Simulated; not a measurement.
**Ligand exchange: C3H6CuN + Si2N2H8 → C2H5CuN2 + CH9NSi2**

Gas-phase species: C3H6CuN `CC#[N+][Cu-][CH3]`, singlet; Si2N2H8 `NN([SiH3])[SiH3]`, singlet; C2H5CuN2 `CC#[N+][Cu-][NH2]`, singlet; CH9NSi2 `CN([SiH3])[SiH3]`, singlet. The partners trade CH3 for NH2: Cu–CH3 and N–NH2 bonds give way to Cu–NH2 and N–CH3.

Shapes, held fixed at every level: PBE0-D4/def2-TZVP. Flexible molecules stand in one conformer, not always the lowest. Programs: an electronic-structure code. Electronic energies: no zero-point or thermal term.

```json
{"level": "HF/def2-TZVPP", "kind": "Hartree–Fock", "ΔE (kJ/mol)": "-124.8"}
{"level": "SPW92/def2-TZVPP", "kind": "LDA", "ΔE (kJ/mol)": "-120.4"}
{"level": "PBE-D4/def2-TZVPP", "kind": "GGA", "ΔE (kJ/mol)": "-117.7"}
{"level": "B3LYP-D4/def2-TZVPP", "kind": "global hybrid", "ΔE (kJ/mol)": "-121.1"}
{"level": "BHLYP-D4/def2-TZVPP", "kind": "global hybrid", "ΔE (kJ/mol)": "-124.3"}
{"level": "r2SCAN0-D4/def2-TZVPP", "kind": "global hybrid", "ΔE (kJ/mol)": "-125.4"}
{"level": "wB97M-V/def2-TZVPP", "kind": "range-separated hybrid", "ΔE (kJ/mol)": "-118.8"}
```

wB97M-V/def2-TZVPP gives ΔE = -118.8 kJ/mol; the levels span -125.4 to -117.7. The median of the levels is -121.1. No measured value is set beside it here. Relativity is left out for Cu.

Timing: 30 timed runs behind this (inputs of 10 to 13 atoms) took 0.85 s to 2.6 min of wall time each (median 5.4 s), on 2 to 4 threads of various AMD EPYC and Intel Xeon processors (where recorded), plus one NVIDIA H100 GPU for 7 of the runs. Some hosts and some GPUs were shared, and the program was a development build.
